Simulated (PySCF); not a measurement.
Te(I)(iPr) (C3H7ITe), SMILES CC(C)[Te]I.

The structure is a stationary point at B3LYP-D3(BJ)/def2-SVP. The def2 effective core potentials stand for the cores of I, Te; spin–orbit coupling is left out. Other conformers were not sampled.

Two levels are set side by side: TDDFT-PBE/def2-SVPD (PySCF) and TDDFT-PBE0/def2-SVPD (PySCF). Vertical, same geometry. The lowest singlet is HOMO→LUMO 101 % with PBE and HOMO→LUMO 100 % with the other functional; states are paired by order. Differences are taken from unrounded values.

```json
[
 {"quantity": "lowest singlet excitation (eV)", "TDDFT-PBE0": "1.95", "TDDFT-PBE": "1.80", "TDDFT-PBE minus TDDFT-PBE0": "-0.14"},
 {"quantity": "lowest triplet excitation (TDA) (eV)", "TDDFT-PBE0": "1.35", "TDDFT-PBE": "1.25", "TDDFT-PBE minus TDDFT-PBE0": "-0.10"}
]
```

A lower first singlet is the usual sign of a functional without exact exchange. Differences between two approximate levels are no errors against the true value.

Rough cost on one machine, each run with all the roots and properties that it gave: TDDFT-PBE0 against TDDFT-PBE about 4 times.
